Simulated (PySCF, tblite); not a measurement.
Compound: C4H10NO2Si (doublet state).
SMILES with atom numbers: `[CH2:1][O:2][C@@H:3]([N:4]=[CH2:5])[O:6][SiH2:7][CH3:8]` (hydrogens: H9, H10 on C1; H11 on C3; H12, H13 on C5; H14, H15 on Si7; H16, H17, H18 on C8)

Structure used (GFN2-xTB), in Å, numbered top down from 1:
```
atom  x, y, z in Å
C1    -2.222   -1.955    0.901
O2    -1.026   -1.365    0.613
C3    -0.997   -0.501   -0.485
N4    -1.880    0.599   -0.209
C5    -1.509    1.786   -0.348
O6     0.297   -0.167   -0.743
Si7    1.466   -0.160    0.414
C8     2.909    0.627   -0.525
H9    -2.245   -2.403    1.874
H10   -3.107   -1.591    0.417
H11   -1.417   -1.010   -1.377
H12   -2.222    2.562   -0.112
H13   -0.521    2.088   -0.696
H14    1.055    0.657    1.562
H15    1.768   -1.523    0.845
H16    2.738    1.678   -0.742
H17    3.091    0.123   -1.469
H18    3.814    0.559    0.068
```

Jobs on this species (18 atoms, 71 electrons) with PySCF (density fitting) and tblite. Hardware of each: one thread of an Arm Neoverse V1, no GPU, on a shared host. Times come from a shared host and carry two figures at best.

| level and settings | work | basis functions | SCF cycles | wall time |
| --- | --- | --- | --- | --- |
| GFN2-xTB | Hessian by finite differences | – | – | – |
| GFN2-xTB | L-BFGS relaxation | – | – | – |
| UKS B3LYP, pcH-1 on C H N O Si, non-relativistic, mean-field spin-orbit, GIAO | unrestricted SCF, g, hyperfine, density and orbital grids written | 310 | 14 | 2.0 min |

Question: Fill in the missing figures.

Answer: 
